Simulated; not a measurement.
Program: an electronic-structure code.

Input:

```yaml
crystal:
  lattice:
    - [5.048742, 0.0, 0.0]
    - [2.524371, 4.372339, 0.0]
    - [0.0, 0.0, 16.776426]
  atoms:
    - { symbol: H, position: [0.16666667, 0.16666666, 0.0596075] }
    - { symbol: H, position: [0.66666668, 0.16666666, 0.0596075] }
    - { symbol: H, position: [0.16666668, 0.66666665, 0.0596075] }
    - { symbol: H, position: [0.66666669, 0.66666665, 0.0596075] }
    - { symbol: C, position: [0.16666667, 0.16666666, 0.1251757] }
    - { symbol: C, position: [0.66666668, 0.16666666, 0.1251757] }
    - { symbol: C, position: [0.16666668, 0.66666665, 0.1251757] }
    - { symbol: C, position: [0.66666669, 0.66666665, 0.1251757] }
    - { symbol: C, position: [-0.16666666, 0.33333333, 0.1558905] }
    - { symbol: C, position: [0.33333335, 0.33333333, 0.1558905] }
    - { symbol: C, position: [-0.16666665, 0.83333332, 0.1558905] }
    - { symbol: C, position: [0.33333336, 0.83333332, 0.1558905] }
    - { symbol: C, position: [-0.16280962, 0.32538393, 0.24858483] }
    - { symbol: C, position: [0.34927296, 0.3036356, 0.24984443] }
    - { symbol: C, position: [-0.1552751, 0.83044708, 0.25079006] }
    - { symbol: C, position: [0.3338244, 0.8216064, 0.25912656] }
    - { symbol: C, position: [0.00404574, -0.00112694, 0.27784802] }
    - { symbol: C, position: [0.49569317, 0.00214636, 0.2786648] }
    - { symbol: C, position: [0.0036379, 0.49261951, 0.2807572] }
    - { symbol: C, position: [0.49292794, 0.48522057, 0.28093148] }
    - { symbol: H, position: [0.51598106, -0.01465875, 0.34291146] }
    - { symbol: H, position: [0.01676534, 0.45976431, 0.34610642] }
    - { symbol: H, position: [0.51824573, 0.45361249, 0.34510523] }
basis:
  ecutwfc: 420.0
kpoints:
  mp_grid: { grid: [3, 3, 1] }
hamiltonian:
  xc: pbe
  pseudopotentials: { kind: paw, paw: { folder: soft_1 } }
scf:
  occupations: { method: fermi_dirac, width: 0.02 }
  lower_state_search: "off"
  max_iter: 56
md:
  timestep: 0.5
  n_steps: 25
  ensemble: nvt_langevin
  temperature: 1400.0
  initial_velocities: maxwell_boltzmann
  seed: 761181
  friction: 0.01
  constraints: [{ sites: [0, 1, 2, 3, 4, 5, 6, 7, 8, 9, 10, 11] }]
  masses: [{ species: H, mass: 0.0 }]
```

Run as:

```bash
$ dft run input.yaml --threads 1 --pin off --max-ram 3072MiB --backend cpu --events-out ev --progress --plain --runs-dir out
```

Q: What does the program answer?

A: The input was rejected before any iteration.

```
Error: invalid value for `md.masses[].mass`: must be finite and > 0; got 0 u
```

The PBE dynamics run behind this (23 atoms in its input) lasted 0.03 s of wall time on one thread of Arm Neoverse V1. The host was shared, so the time is rough. The program was a development build.
